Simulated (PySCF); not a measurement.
## Dipole moment and polarisability of Cu(acnac)(CNtBu)

Cu(acnac)(CNtBu), C10H17CuN2O (singlet state).
Cartesian coordinates in Å at the PBE0-D3(BJ)/def2-SVP level; atoms count from 1:
```xyz
31
C10H17CuN2O angstrom
Cu     0.1531    0.7751    0.0138
O      2.1224    1.0713    0.0338
C      2.6585    2.2139    0.0494
C      4.1694    2.2215    0.0574
C      1.9861    3.4492    0.0603
C      0.5863    3.6355    0.0541
C      0.0734    5.0558    0.0664
N     -0.2963    2.6589    0.0348
H      4.5996    3.2316    0.0683
H      4.5270    1.6645    0.9373
H      4.5354    1.6810   -0.8294
H      2.6013    4.3492    0.0752
H      0.8850    5.7930    0.1098
H     -0.5860    5.2143    0.9349
H     -0.5233    5.2511   -0.8392
H     -1.2490    3.0133    0.0342
C     -0.6216   -0.8749   -0.0166
N     -1.1064   -1.9415   -0.0371
C     -1.6845   -3.2486   -0.0560
C     -2.6005   -3.3474   -1.2783
C     -0.5507   -4.2731   -0.1433
C     -2.4841   -3.4325    1.2358
H     -2.0318   -3.1848   -2.2051
H     -3.0579   -4.3466   -1.3185
H     -3.4025   -2.5974   -1.2253
H     -0.9691   -5.2901   -0.1558
H      0.1237   -4.1810    0.7200
H      0.0369   -4.1242   -1.0605
H     -3.2810   -2.6788    1.3107
H     -1.8306   -3.3377    2.1148
H     -2.9441   -4.4313    1.2475
```

Level: CAM-B3LYP/def2-SVPD (PySCF), static field, nuclei fixed, core orbitals frozen in the response. The polarisability tensor in these axes (au):

```
x   184.04  21.44   0.76
y    21.44 214.47   1.41
z     0.76   1.41 118.55
```

What are the eigenvalues, a third of the trace, and Δα (Δα² = ½Σ(αi − αj)² over the three pairs)?

Principal values 118.53, 172.97 and 225.57 au; mean 172.35 au = 25.54 Å³ = 28.42 × 10⁻⁴⁰ C²·m²/J; Δα = 92.71 au (54 % of the mean).

What is the dipole moment, and where does it point?

(-3.99, -3.92, -0.09) D, 5.59 D in size, pointing from the negative to the positive side. Measured along this direction, the outermost atoms are H9 at the negative end and H24 and H31 at the positive end.

Estimate the molar refractivity from the static electronic polarisability.

Lorentz–Lorenz: R = (4π/3)N_A α = 2.5225 cm³/(mol·Å³) × 25.54 Å³ = 64.4 cm³/mol, in the limit of long wavelengths.

What would n − 1 = 2πNα be for an ideal gas of these molecules at 298.15 K and 1 atm, electronic part alone?

N = p/kT = 2.4615 × 10¹⁹ cm⁻³, so n − 1 = 2π × N × 25.54 × 10⁻²⁴ cm³ = 3950 × 10⁻⁶ at long wavelengths, for an ideal gas.

What are the principal values of the traceless quadrupole moment, Θ = ½Σq(3rr − r²1), about the centre of nuclear charge?

-14.43, -10.09, 24.51 D·Å. The values depend on the origin, since the dipole doesn't vanish. The electronic extent ⟨r²⟩ about the same centre is 5588 bohr², a root-mean-square distance of 3.50 Å for the 128 electrons.

Find the Langevin capture rate constant for NO+ (29.998 u) meeting this molecule (244.064 u), k = 2.342 × 10⁻⁹ cm³/s × √(α in Å³ / reduced mass in u).

The reduced mass is 26.71 u, so k = 2.29 × 10⁻⁹ cm³/s. The formula leaves out the permanent dipole, which adds to the capture rate.

Form Σ f/ω² (atomic units) for the 15 lowest TDDFT singlets, given as eV and f, and set it beside the mean polarisability, which is this sum over all singlets: 4.00, 0.0013; 4.32, 0.0004; 4.50, 0.1574; 4.79, 0.0855; 4.88, 0.0097; 5.16, 0.1123; 5.17, 0.0072; 5.28, 0.0013; 5.29, 0.2178; 5.33, 0.0454; 5.33, 0.0184; 5.46, 0.0211; 5.71, 0.0019; 5.72, 0.0088; 5.79, 0.0009.

They add up to 20.45 au, 11.9 % of the 172.35 au; the largest single term is 5.76 au, from the state at 5.29 eV. Terms in order: 0.06, 0.02, 5.75, 2.76, 0.30, 3.13, 0.20, 0.04, 5.76, 1.18, 0.48, 0.52, 0.04, 0.20, 0.02 au. Higher excitations give the rest. The strengths listed sum to 0.689.

Geometry: PBE0-D3(BJ)/def2-SVP; no solvent, vibrations or thermal averaging.

Time and hardware: the TDDFT CAM-B3LYP/def2-SVPD run behind this (31 atoms in its input) took 13 min of wall time on 2 threads of Intel Xeon Platinum 8259CL, with a peak memory of 4.3 GiB. The host was shared with other jobs.
